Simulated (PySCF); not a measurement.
Cartesian coordinates in Å; atom numbers follow the order of the lines, from 1:
```xyz
13

C    -2.3982   -0.5242   -0.8118
N    -2.5641    0.3717    0.0611
Si   -1.2850    1.1109    1.0087
C     0.3707    0.4387    0.6023
C     1.4503   -0.0465    0.3050
C     2.7414   -0.6130   -0.0365
H    -1.4109   -0.9555   -1.0860
H    -3.2655   -0.9338   -1.3633
H    -1.3181    2.5751    0.7386
H    -1.5923    0.8612    2.4444
H     3.2465   -1.0085    0.8586
H     3.3979    0.1459   -0.4901
H     2.6320   -1.4396   -0.7556
```

Geometry: PBE0-D3(BJ)/def2-SVP; GIAO absolute shieldings from PySCF 2.14.0 with density-fitted response routines, gas phase, non-relativistic, averaged over equivalent atoms.

At CAM-B3LYP/pcSseg-1 (144 basis functions, 28 s wall time on 1 thread of an Arm Neoverse N1, shared host):
```csv
atoms,σ (ppm)
C1,3.3
C5,65.1
C4,102.7
C6,178.1
N2,-160.6
Si3,402.1
H7,22.80
H8,22.85
H9/H10,26.38
H11/H12/H13,29.43
```

Problem. What do these become at PBE0/pcSseg-2?

Solution. 
```json
{"atoms": "C1", "σ at PBE0/pcSseg-2": "2.3", "change": "-1.0"}
{"atoms": "C5", "σ at PBE0/pcSseg-2": "64.9", "change": "-0.2"}
{"atoms": "C4", "σ at PBE0/pcSseg-2": "102.4", "change": "-0.3"}
{"atoms": "C6", "σ at PBE0/pcSseg-2": "178.7", "change": "+0.6"}
{"atoms": "N2", "σ at PBE0/pcSseg-2": "-153.3", "change": "+7.3"}
{"atoms": "Si3", "σ at PBE0/pcSseg-2": "398.7", "change": "-3.4"}
{"atoms": "H7", "σ at PBE0/pcSseg-2": "22.39", "change": "-0.41"}
{"atoms": "H8", "σ at PBE0/pcSseg-2": "22.50", "change": "-0.35"}
{"atoms": "H9/H10", "σ at PBE0/pcSseg-2": "26.14", "change": "-0.24"}
{"atoms": "H11/H12/H13", "σ at PBE0/pcSseg-2": "29.26", "change": "-0.17"}
```

The largest change is at N2 (imine nitrogen). Cost: 321 basis functions, 80 s wall time on 1 thread of an Intel Xeon Platinum 8259CL, shared host. The order of the carbon signals is the same at both levels.
